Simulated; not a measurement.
A set of 12 reactions (hydrogenolysis), with CCSD(T)/CBS values in kJ/mol:

| reaction | ΔE |
| --- | --- |
| `C=[N][GaH][CH3]` + H₂ → `[CH3][GaH2]` + `C=N` | 15.9 |
| `O[Si]F` + H₂ → `F[SiH]` + H₂O | 160.1 |
| `NC(F)S` + H₂ → `FCS` + NH₃ | -66.3 |
| `CB(C)C[SiH3]` + H₂ → `CBC` + `C[SiH3]` | 2.5 |
| `CC(C)[NH][AlH][F]` + H₂ → `CC(C)[NH][AlH2]` + H–F | 168.3 |
| `C[S][Ge][SH]` + H₂ → `C[S][GeH]` + H₂S | 77.1 |
| `C=CSC[SiH3]` + H₂ → `C=CSC` + SiH₄ | -25.6 |
| `CBOCN` + H₂ → `BOCN` + CH₄ | -29.9 |
| `Cl[CH2][Al]1[CH]=[CH]1` + H₂ → `[CH3][Al]1[CH]=[CH]1` + HCl | -101.0 |
| `C=C([SiH3])[SeH]` + H₂ → `C=C[SiH3]` + H₂Se | -50.1 |
| `O[Si]1(F)C=N1` + H₂ → `O[SiH]1C=N1` + H–F | 108.5 |
| `c1cc[c]([SnH2][c]2ccccc2)cc1` + H₂ → `c1ccccc1` + `[SnH3][c]1ccccc1` | -26.1 |

Calculated with an electronic-structure code (gas phase, PBE0-D4/def2-TZVP geometries, no zero-point term in ΔE). CBS: MP2 limit from def2 TZ/QZ plus the TZ coupled-cluster correction, frozen cores. Small cases extrapolate CCSD(T) itself. DFT in def2-TZVPP. B3LYP here is the variant with VWN-RPA as its local correlation; programs differ in this. Elements past krypton have def2 core potentials. For Ga, Ge, Se, Sn outer-core shells are correlated without core-valence functions, which leaves a few kJ/mol of doubt a bond. Scalar relativity is left out up to krypton. One conformer a species, not always the lowest. Close contacts that the SMILES don't draw, and that count in the energies: Al···Cl 2.78 Å in `Cl[CH2][Al]1[CH]=[CH]1`.

Give the mean, mean absolute and largest difference (level minus CCSD(T)/CBS, kJ/mol) for: PBE-D4, r2SCAN-D4, PBE0-D4, ωB97M-V, B2PLYP, PBE0, B3LYP, HF/def2-TZVPP, MP2/def2-TZVPP, SCS-MP2/def2-TZVPP, CCSD(T)/def2-TZVPP, SCS-MP2/def2-QZVPP, HF/CBS(def2), CCSD/CBS(def2). (An estimate is asked.)

The program gave:
| level | mean | mean absolute | largest |
| --- | --- | --- | --- |
| PBE-D4 | 1.8 | 5.4 | 9.7 |
| r2SCAN-D4 | 3.4 | 5.4 | -11.4 |
| PBE0-D4 | -2.6 | 3.7 | -12.5 |
| ωB97M-V | -1.7 | 4.1 | -13.0 |
| B2PLYP | -4.3 | 5.9 | -16.6 |
| PBE0 | -7.9 | 8.1 | -25.7 |
| B3LYP | -9.8 | 10.1 | -31.8 |
| HF/def2-TZVPP | -22.3 | 23.3 | -47.5 |
| MP2/def2-TZVPP | 5.1 | 5.2 | 11.9 |
| SCS-MP2/def2-TZVPP | -0.6 | 2.2 | -4.6 |
| CCSD(T)/def2-TZVPP | -2.3 | 2.5 | -5.8 |
| SCS-MP2/def2-QZVPP | 0.6 | 2.3 | 4.8 |
| HF/CBS(def2) | -22.0 | 23.3 | -47.4 |
| CCSD/CBS(def2) | -5.0 | 5.0 | -9.3 |

The largest T1 diagnostic in the set is 0.015, for `F[SiH]` (customary mark 0.02).

CCSD(T)/CBS is a level of theory with its own doubt, and the functionals carry their triple-zeta basis error, so these figures describe this set and don't rank the functionals.

Wall-clock times of runs on species here (2 to 25 atoms): PBE-D4/def2-TZVPP single point (36 runs), 0.1 to 17 s each on 2 to 11 threads, plus one NVIDIA H100 GPU for 3 of the runs; B97M-V/def2-TZVPP single point (30 runs), 0.15 to 21 s each on 2 to 11 threads, plus one NVIDIA H100 GPU for 2 of the runs; PBE0-D4/def2-TZVP relaxation (36 runs), 0.15 s to 2.2 min each on 2 to 11 threads, plus one NVIDIA H100 GPU for 4 of the runs; PBE0-D4/def2-TZVP vibrational analysis (28 runs), 0.15 s to 4.9 min each on 2 to 4 threads, plus one NVIDIA H100 GPU for one of the runs. They ran on various AMD EPYC, Arm Neoverse and Intel Xeon processors (where recorded). Some hosts and some GPUs were shared with other jobs. The program was a development build.
